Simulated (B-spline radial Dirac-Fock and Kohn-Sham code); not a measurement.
## Form factor and incoherent scattering function of Sb

System: atomic antimony, configuration [Kr] 4d10 5s1 5p4 (an excited configuration).

The run's input, task.json:

```json
{"items": [{
  "Z": 51,
  "q": 0,
  "cfg": [[1, 0, 2], [2, 0, 2], [2, 1, 6], [3, 0, 2], [3, 1, 6], [3, 2, 10], [4, 0, 2], [4, 1, 6], [4, 2, 10], [5, 0, 1], [5, 1, 4]],
  "A": 121,
  "rrms": 4.6802,
  "do": ["scatter"],
  "s": [0.0, 0.05, 0.1, 0.15, 0.2, 0.25, 0.3, 0.35, 0.4, 0.45, 0.5, 0.6, 0.7, 0.8, 0.9, 1.0, 1.1, 1.2, 1.4, 1.6, 1.8, 2.0, 2.5, 3.0, 3.5, 4.0, 5.0, 6.0],
  "pz": [0, 0.1, 0.2, 0.3, 0.4, 0.5, 0.6, 0.8, 1.0, 1.2, 1.4, 1.6, 1.8, 2.0, 2.5, 3.0, 4.0, 5.0, 7.0, 10.0, 15.0, 20.0, 30.0, 40.0, 60.0, 100.0],
  "hv_scatter": [2000, 17479.3, 20000, 30000, 50000, 100000, 500000, 1000000]
}]}
```

Run with: `python xray_run.py task.json out`

Calculated with a radial B-spline solver, using Dirac-Fock orbitals of the configuration average with a finite nucleus. f₀ is the Fourier transform of the spherical electron density, S the Waller-Hartree incoherent function, and s = sin θ/λ. The electron scattering factor follows from the Mott-Bethe formula f_e = 0.023934 Å⁻¹·(Z − f₀)/s².

```tsv
s (Å⁻¹)	f₀	S	f_e (Å)
0	51.000	0.000	–
0.05	49.860	1.483	10.918
0.1	47.110	4.267	9.310
0.15	43.906	6.766	7.546
0.2	40.862	8.979	6.066
0.25	38.077	10.999	4.949
0.3	35.490	12.823	4.125
0.35	33.060	14.488	3.505
0.4	30.787	16.047	3.024
0.45	28.693	17.537	2.637
0.5	26.799	18.975	2.317
0.6	23.639	21.706	1.819
0.7	21.240	24.212	1.454
0.8	19.413	26.438	1.181
0.9	17.954	28.357	0.976
1	16.697	29.990	0.821
1.1	15.541	31.387	0.701
1.2	14.433	32.606	0.608
1.4	12.323	34.688	0.472
1.6	10.430	36.455	0.379
1.8	8.859	37.989	0.311
2	7.641	39.325	0.259
2.5	5.837	41.974	0.173
3	4.946	43.902	0.122
3.5	4.292	45.350	0.091
4	3.677	46.455	0.071
5	2.614	47.933	0.046
6	1.909	48.785	0.033
```

f₀ starts at the number of electrons, 51, and has fallen to half at s ≈ 0.54 Å⁻¹. The sum of ⟨r²⟩ over the electrons is 65.75 bohr². It fixes the forward electron scattering factor, f_e(0) = (a₀/3)Σ⟨r²⟩ = 11.598 Å.
